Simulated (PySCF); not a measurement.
Spinor energies of Po⁵⁸⁺ (polonium, charge +58)

Start: [Ar] 3d8; 3d3/2 filled at m_j = -3/2, -1/2, +1/2, +3/2; 3d5/2 filled at m_j = -1/2, +1/2, +3/2, +5/2. Calculated with PySCF 2.14 in an uncontracted even-tempered set (15 s from 18 bohr⁻², ratio 2.8; 13 p from 23 bohr⁻², ratio 2.8; 8 d from 23 bohr⁻², ratio 2.8; 3 f from 81 bohr⁻², ratio 3): generalised Hartree-Fock with the X2C-1e Hamiltonian and a Gaussian nucleus; one run each with spin-orbit coupling (SO) switched off, then screened by Boettger's factors.

| spinor shell | electrons | ε, spin-free (eV) | ε, screened SO (eV) | weight of nominal j (screened SO) | rms radius, screened SO (bohr) |
| --- | --- | --- | --- | --- | --- |
| 1s1/2 | 2 | -97347.4 | -97301.5 | 1.000 | 0.0175 |
| 2s1/2 | 2 | -20669.9 | -20654.4 | 1.000 | 0.0704 |
| 2p1/2 | 2 | -18195.9 | -19996.7 | 1.000 | 0.0594 |
| 2p3/2 | 4 | -18195.9 | -17509.6 | 1.000 | 0.0678 |
| 3s1/2 | 2 | -7540.3 | -7535.7 | 1.000 | 0.176 |
| 3p1/2 | 2 | -6813.9 | -7258.3 | 1.000 | 0.167 |
| 3p3/2 | 4 | -6813.9 | -6640.3 | 1.000 | 0.183 |
| 3d3/2 | 4 | -6152.6 | -6227.2 | 0.998 | 0.157 |
| 3d5/2 | 4 | -6152.6 | -6098.2 | 0.999 | 0.161 |

```
   quantity     spin-free   screened SO
E (hartree)  -19202.01334  -19248.54447
        M_J             4             4
       ⟨J²⟩        20.000        20.000
       ⟨L²⟩        12.000        13.328
       ⟨S²⟩         2.000         1.803
```

Each row is a mean over spinors that exchange with the open shell spreads.

Breit and QED terms are absent; they matter most for the inner s and p1/2 levels.

Densities and radii are taken from the X2C orbitals without a picture-change correction, which distorts them close to the nucleus.

Without spin-orbit coupling the j labels of p, d and f shells carry no meaning; the spin-free column gives the mean over the occupied spinors of each nl shell.

Run times: of two timed runs behind this, the shorter needed 5.5 s of wall time and the longer 12 s, on one thread of Arm Neoverse V1. The hosts were shared with other jobs, which can slow a run. Work shared with other runs, such as the integrals, isn't counted.
